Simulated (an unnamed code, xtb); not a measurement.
One start relaxed at several levels (xtb for GFN2-xTB, else the unnamed code in def2-TZVP; the unnamed code runs restricted): CH(SiH3)3, start shape: square pyramidal with the centre at the apex.

```xyz
14

C      0.7488     0.4666     0.4498
Si     0.4136     1.1991    -1.2473
H      0.6850     2.6537    -1.2199
H      1.2929     0.5526    -2.2468
H     -1.0017     0.9689    -1.6140
Si    -1.1134     0.2399     0.3484
H     -1.4339    -0.7496    -0.7046
H     -1.6238    -0.2437     1.6506
H     -1.7513     1.5340     0.0189
Si     0.5933    -1.3060     1.0522
H      0.1305    -2.1666    -0.0594
H      1.9106    -1.7830     1.5290
H     -0.3840    -1.3667     2.1619
H      1.5335     0.0012    -0.1186
```
Charge 0, spin multiplicity 1.

Bonds are judged by distance (1.2 times the sum of covalent radii, 1.32 for bridging hydrogen, 1.5 where pieces are held stiffly; atoms across a flat four-ring of two O, N, S or halogen bridges, and doubly bridged s-block atoms, are not joined).

```
level         first stationary point  lowering from it (kcal/mol)          final structure  point group  C–Si bonds (Å)  C–H bonds (Å)  Si–H bonds (Å)  lowest mode (cm⁻¹)  rough cost (core-s, shared machine)
------------  ----------------------  ---------------------------  -----------------------  -----------  --------------  -------------  --------------  ------------------  -----------------------------------
GFN2-xTB                     minimum                          0.0  same bonds, tetrahedral          C3v           1.902          1.095  1.464 to 1.467                 116                                    -
PBE                          minimum                          0.0  same bonds, tetrahedral           C3           1.888          1.105  1.496 to 1.498                  88                                  500
B3LYP (VWN5)                 minimum                          0.0  same bonds, tetrahedral           C3           1.885          1.098  1.483 to 1.485                  87                                 1000
```
